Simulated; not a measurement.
Results of a calculation; reference values are marked as such.
He I, configuration [He] (the NIST ground configuration). Level of theory: non-relativistic Kohn-Sham, PBEsol, spin-polarised, spherical densities, point nucleus (a radial shooting solver on a logarithmic mesh with Libxc functionals).

Normalised radial functions P(r) = r R(r), r in bohr:

```
   r/bohr * 1s (the largest magnitude, 0.918, reaches the edge; | marks zero)
  0.02504 |      *
  0.02939 |       *
  0.03449 |        *
  0.04047 |          *
   0.0475 |           *
  0.05574 |             *
  0.06541 |               *
  0.07676 |                  *
  0.09007 |                    *
   0.1057 |                       *
    0.124 |                           *
   0.1456 |                              *
   0.1708 |                                  *
   0.2005 |                                     *
   0.2352 |                                         *
   0.2761 |                                             *
    0.324 |                                                *
   0.3802 |                                                   *
   0.4461 |                                                     *
   0.5236 |                                                      *
   0.6144 |                                                      *
    0.721 |                                                     *
   0.8461 |                                                  *
   0.9929 |                                              *
    1.165 |                                         *
    1.367 |                                   *
    1.605 |                             *
    1.883 |                      *
     2.21 |                *
    2.593 |           *
    3.043 |       *
    3.571 |   *
```

1s: eigenvalue -15.499 eV, 0 radial nodes, <r> = 0.951 bohr, 90 % of the charge inside 1.75 bohr.

Timing: the run behind this took 5.4 s on one thread (processor not recorded).
